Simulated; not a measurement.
`BOC[SiH3]` + `CCBr` → `[SiH3]CCBr` + `BOC` at 298.15 K and 1 bar (formal exchange of groups at the Si–C bond).

Isolated molecules relaxed with PBE0-D4/def2-TZVP; ΔE leaves out vibrations. CCSD(T)/CBS is the MP2 limit (def2-TZVPP, def2-QZVPP) plus CCSD(T) − MP2 in def2-TZVPP, frozen cores. For Br outer-core shells are correlated without core-valence functions, which leaves a few kJ/mol of doubt a bond. Scalar relativity is left out up to krypton. Each species was taken in one conformer, which may not be the lowest.

```tsv
species	CCSD(T)/CBS energy (Eh)	H − E (kJ/mol)	S (J/(mol·K))
`BOC[SiH3]`	-431.31867	225.0	323.1
`CCBr`	-2652.43806	186.9	286.2
`[SiH3]CCBr`	-2942.71474	232.0	342.2
`BOC`	-141.04597	181.1	267.5
```

H − E and S are ideal-gas, rigid-rotor, harmonic terms from PBE0-D4/def2-TZVP, for one conformer and one mirror image of each species. 1 Eh = 2625.50 kJ/mol, R = 8.31446 J/(mol·K).

Problem. By hand: ΔE, ΔH, ΔS and ΔG.

Solution. ΔE = (-2942.71474) + (-141.04597) − (-431.31867) − (-2652.43806) = -0.00398 Eh = -10.4 kJ/mol. Δ(H − E) = 232.0 + 181.1 − 225.0 − 186.9 = 1.2, so ΔH = -9.2 kJ/mol. ΔS = 342.2 + 267.5 − 323.1 − 286.2 = 0.4 J/(mol·K). ΔG = -9.2 − 298.15 × (0.4)/1000 = -9.3 kJ/mol.

Problem. By hand: the equilibrium constant, and the temperature at which ΔG would vanish if ΔH and ΔS stayed fixed.

Solution. log₁₀ K = −ΔG/(RT ln 10) = 1.6. ΔH and −TΔS have one sign here, so there is no such temperature. One of them is within its doubt of zero, so this could turn.

The number of gas molecules stays the same, so ΔS is small and ΔH decides. A doubt of 5 kJ/mol in ΔE shifts log₁₀ K by 0.9 here. Other conformers and mirror images would add mixing entropy, several J/(mol·K) or more a flexible species. These are equilibria of isolated gas molecules and say nothing of rates. Largest T1 diagnostic: 0.014 (customary marks: 0.02 for closed shells, 0.045 for open ones).

Wall-clock times of runs on species here (8 to 11 atoms): PBE0-D4/def2-TZVPP single point (4 runs), 1 to 3.6 s each; PBE0-D4/def2-TZVP relaxation (4 runs), 6 to 38 s each; MP2/def2-QZVPP single point (4 runs), 5 to 30 s each; CCSD(T)/def2-TZVPP single point (4 runs), 11 s to 7.7 min each; PBE0-D4/def2-TZVP vibrational analysis (4 runs), 28 s to 2.8 min each. They ran on 2 to 4 threads of Arm Neoverse V1 or Arm Neoverse V2 (where recorded). Some hosts were shared, so the times are rough. The program was a development build.
